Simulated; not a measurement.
The californium ion Cf0.5+, configuration [Hg] 5f10 6p(1/2: 2, 3/2: 3.5) 7s2 (fractional occupations, a model configuration).

Method: Dirac Kohn-Sham, PBE, spin-unpolarised, spherical densities, point nucleus; open shells fill j = l - 1/2 first; computed with a radial shooting solver on a logarithmic mesh with Libxc functionals.

Energy parts (eV):
total: -900937.44
kinetic: 1150935.64
electron-nucleus: -2369594.88
Hartree: 332407.61
exchange-correlation: -14685.80

Orbitals (lengths in bohr, moments of r in powers of bohr; r(90%) holds 90 % of the orbital's charge):
orbital	occ.	eigenvalue (eV)	<r^2>	r(90%)	<r^4>	small-component weight
1s1/2	2	-135458.3	0.0002170	0.0231	1.380e-07	1.49e-01
2s1/2	2	-25925.70	0.003165	0.0813	0.00001811	3.55e-02
2p1/2	2	-25035.31	0.002151	0.0700	0.00001017	3.56e-02
2p3/2	4	-19761.93	0.003310	0.0848	0.00002157	2.92e-02
3s1/2	2	-6676.022	0.02055	0.197	0.0006438	1.23e-02
3p1/2	2	-6273.881	0.01835	0.190	0.0005405	1.22e-02
3p3/2	4	-5038.490	0.02440	0.217	0.0009326	1.03e-02
3d3/2	4	-4423.339	0.01816	0.193	0.0005802	1.02e-02
3d5/2	6	-4182.761	0.01975	0.201	0.0006751	9.79e-03
4s1/2	2	-1764.615	0.09405	0.413	0.01266	4.56e-03
4p1/2	2	-1580.590	0.09314	0.414	0.01271	4.45e-03
4p3/2	4	-1248.348	0.1192	0.467	0.02065	3.73e-03
4d3/2	4	-962.3292	0.1167	0.471	0.02086	3.52e-03
4d5/2	6	-902.8082	0.1247	0.486	0.02374	3.35e-03
4f5/2	6	-526.0033	0.1142	0.482	0.02275	3.01e-03
4f7/2	8	-509.6930	0.1179	0.489	0.02419	2.94e-03
5s1/2	2	-404.9297	0.3888	0.831	0.2113	1.56e-03
5p1/2	2	-330.3218	0.4168	0.866	0.2470	1.45e-03
5p3/2	4	-245.9962	0.5344	0.981	0.4070	1.18e-03
5d3/2	4	-138.0206	0.6537	1.10	0.6430	9.71e-04
5d5/2	6	-125.5235	0.7028	1.14	0.7454	9.12e-04
5f5/2	6	-9.6343	1.697	1.89	6.825	4.61e-04
5f7/2	4	-8.0106	1.854	1.98	8.581	4.35e-04
6s1/2	2	-60.8838	1.898	1.85	5.205	3.75e-04
6p1/2	2	-38.9852	2.385	2.10	8.562	2.98e-04
6p3/2	3.5	-25.9123	3.372	2.51	17.49	2.09e-04
7s1/2	2	-7.1926	14.85	5.30	337.4	4.40e-05

The highest occupied level is 7s1/2 at -7.193 eV. Summed over all electrons, <r^2> = 82.33 bohr^2, which gives a Langevin (diamagnetic) susceptibility term of -65.2 x 10^-6 cm^3/mol. The density falls to 0.001 e/bohr^3 at r = 4.91 bohr.

Run time: the run behind this took 0.3 s (wall time) on one thread (processor not recorded).
